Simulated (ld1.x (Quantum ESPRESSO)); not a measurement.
# Pseudopotential generation for hydrogen: TM semilocal, PBEsol, scalar-relativistic.

The input file (ld1.x (Quantum ESPRESSO) 7.5):

```
&input
   title='H', zed=1., rel=1, dft='PBESOL', iswitch=3,
   config='1s1 2p-2',
   nld=2, rlderiv=0.85, eminld=-2.0, emaxld=5.0, deld=0.02
 /
 &inputp
   pseudotype=1, tm=.true., lloc=1,
   nlcc=.false.,
   file_pseudopw='H.pp', file_wfcaegen='ae.wfc', file_wfcncgen='nc.wfc'
 /
2
1S  1  0   1.00   0.00  0.75  0.75  0.0
2P  2  1  -2.00   0.05  0.60  0.60  0.0
 &test
   configts(1)='1s1'
 /
```

Command:

```bash
ld1.x < H.in > H.out
```

Output (shortened: banner, matrices, multipoles, cross overlaps and the repeated all-electron block are left out):

```
Program LD1 v.7.5
     --------------------------- All-electron run ----------------------------

     H
     scalar relativistic calculation

     atomic number is  1.00
     dft =PBESOL   lsd =0 sic =0 latt =0  beta=0.20 tr2=1.0E-14
     Exchange-correlation= PBESOL
                           (   1   4  10   8   0   0   0)
     mesh = 929 r(mesh) =  99.48432 a.u. xmin = -7.00 dx = 0.01250
     1 Ry =  13.60569312 eV, c = 137.03599908

     n l     nl                  e(Ry)          e(Ha)          e(eV)
     1 0     1S 1( 1.00)        -0.4654        -0.2327        -6.3320

     final scf error:  8.6E-15 reached in  12 iterations

     Etot =      -0.900064 Ry,      -0.450032 Ha,     -12.246000 eV

     Ekin =       0.871458 Ry,       0.435729 Ha,      11.856796 eV
     Encl =      -1.865461 Ry,      -0.932731 Ha,     -25.380892 eV
     Eh   =       0.573310 Ry,       0.286655 Ha,       7.800273 eV
     Exc  =      -0.479371 Ry,      -0.239686 Ha,      -6.522177 eV

     normalization and overlap integrals

     s(1S/1S) =  1.000000  <r> =   1.6518  <r2> =    3.7265  r(max) =   1.0513

     ------------------------ End of All-electron run ------------------------

     --------------------- Generating NC pseudopotential ---------------------

      Generating local pot.: lloc=1, matching radius rcloc =   0.6000

      Wfc   1S  rcut= 0.741  Using Troullier-Martins method

     ------------------- End of pseudopotential generation -------------------

     Computing logarithmic derivative in   0.84474
     Computing logarithmic derivative in   0.84474
     Computing the partial wave expansion
     R is outside the sphere for l=    0 j= 0.00
       no projector for channel:   1

     ---------------------- Testing the pseudopotential ----------------------

     H
     scalar relativistic calculation

     atomic number is  1.00   valence charge is  1.00
     dft =PBESOL   lsd =0 sic =0 latt =0  beta=0.20 tr2=1.0E-14
     mesh = 929 r(mesh) =  99.48432 xmin = -7.00 dx = 0.01250

     n l     nl             e AE (Ry)        e PS (Ry)    De AE-PS (Ry)
     1 0     1S   1( 1.00)       -0.46539       -0.46540        0.00001

     eps = 6.3E-16  iter =  4

     Etot =      -0.900064 Ry,      -0.450032 Ha,     -12.246000 eV
     Etotps =    -0.899750 Ry,      -0.449875 Ha,     -12.241723 eV

     Ekin =       0.864427 Ry,       0.432213 Ha,      11.761125 eV
     Encl =      -1.817417 Ry,      -0.908708 Ha,     -24.727217 eV
     Ehrt =       0.573208 Ry,       0.286604 Ha,       7.798894 eV
     Ecxc =      -0.479213 Ry,      -0.239606 Ha,      -6.520019 eV
     Epseu=      -0.040755 Ry,      -0.020378 Ha,      -0.554505 eV

     ---------------------- End of pseudopotential test ----------------------
```

Generation and configuration tests took about 0.2 s on one core of a shared server CPU.
